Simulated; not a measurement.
Isolated molecules relaxed with PBE0-D4/def2-TZVP; ΔE leaves out vibrations. CBS: MP2 limit from def2 TZ/QZ plus the TZ coupled-cluster correction, frozen cores. Functionals use def2-TZVPP. def2 core potentials past Kr. For Sb outer-core shells are correlated without core-valence functions, which leaves a few kJ/mol of doubt a bond. One conformer a species, not always the lowest.

Reaction (cleavage of the B–Sb bond): `[BH2][SbH][SiH3]` + `CB(N)N` → `BNB(C)N` + `[SiH3][SbH2]`

Problem. Is it downhill or uphill in electronic energy at CCSD(T)/CBS, and by how much? (An estimate is asked.)

Solution. The calculation gave: Downhill: ΔE = -1.17 eV.

Problem. What do these levels give: PBE-D4, r2SCAN-D4, PBE0-D4, BHLYP-D4, CAM-B3LYP-D4, ωB97X-V, revPBE, CCSD(T)/def2-SVP, CCSD/def2-TZVPP, CCSD(T)/def2-TZVPP, MP2/CBS(def2), CCSD/CBS(def2)? (Estimate.)

Solution. The calculation gave: PBE-D4 -1.20, r2SCAN-D4 -1.22, PBE0-D4 -1.19, BHLYP-D4 -1.27, CAM-B3LYP-D4 -1.32, ωB97X-V -1.23, revPBE -1.16, CCSD(T)/def2-SVP -1.43, CCSD/def2-TZVPP -1.22, CCSD(T)/def2-TZVPP -1.21, MP2/CBS(def2) -1.12, CCSD/CBS(def2) -1.17 eV.

Largest T1 diagnostic among the species: 0.015.

Leaving LDA and LC-ωPBE aside and taking each functional with its dispersion term where it has one, the values, not all of them listed here, spread over 0.14 eV, from CAM-B3LYP-D4 to PBE-QIDH. LDA lies −0.11 eV from PBE without D4. In def2-TZVPP, CCSD(T) changes the Hartree–Fock value by +0.05 eV (the triples alone add +0.00 eV) and MP2 changes it by +0.11 eV. At CCSD(T), def2-SVP lies −0.26 eV from the extrapolated value and def2-TZVPP −0.04 eV.

Wall-clock times of runs on species here (7 to 13 atoms): PBE-D4/def2-TZVPP single point (4 runs), 2.2 to 3.6 s each; CAM-B3LYP-D4/def2-TZVPP single point (4 runs), 3.1 to 5 s each; B3LYP-D4/def2-TZVPP single point (4 runs), 3.4 to 7.5 s each; PBE0-D4/def2-TZVP vibrational analysis (4 runs), 92 s to 2.9 min each. They ran on 2 to 4 threads of AMD EPYC 7R13 or Arm Neoverse V1 (where recorded). Some hosts were shared, and the program was a development build.
